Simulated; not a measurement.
## MP2, SCS-MP2 and SOS-MP2 from spin components

System: C2H5O2, charge +1, singlet, geometry from GFN2-xTB. Level: MP2/cc-pVDZ run with an electronic-structure code. Sums are taken with unrounded values, so a last digit can differ.

Here is a job for the program.
Input:
```yaml
crystal:
  periodic: [false, false, false]
  atoms:
    - {symbol: C, position_ang: [-1.47911306, 0.20201824, -0.17959624]}
    - {symbol: O, position_ang: [-0.33835513, -0.62648637, -0.47029081]}
    - {symbol: C, position_ang: [0.81984470, -0.37706961, -0.06959347]}
    - {symbol: O, position_ang: [1.22790171, 0.58980123, 0.63241273]}
    - {symbol: H, position_ang: [-1.35167712, 1.20325766, -0.59699882]}
    - {symbol: H, position_ang: [-2.32544637, -0.28288392, -0.66549758]}
    - {symbol: H, position_ang: [-1.66304854, 0.25071784, 0.89592283]}
    - {symbol: H, position_ang: [1.59060464, -1.09833454, -0.36903380]}
    - {symbol: H, position_ang: [0.58880493, 1.27103228, 0.93377029]}
basis:
  gaussian:
    orbitals: cc-pVDZ
total_charge: 1
magnetization: {spin_polarized: false}
correlation: {method: mp2}
```

It gave an SCF energy of -228.118940 Eh, a same-spin correlation energy of -0.158635 Eh and an opposite-spin one of -0.469654 Eh.

Q: Work out the MP2, SCS-MP2 (6/5 and 1/3) and SOS-MP2 (1.3 and 0) correlation and total energies.

A: MP2: -0.469654 + (-0.158635) = -0.628289 Eh, total -228.747229 Eh, as the program printed. SCS-MP2: 1.2 × (-0.469654) + (-0.158635)/3 = -0.616463 Eh, total -228.735404 Eh. SOS-MP2: 1.3 × (-0.469654) = -0.610550 Eh, total -228.729491 Eh. Opposite spins carry 75 % of the MP2 correlation; same-spin pairs are already kept apart by exchange.
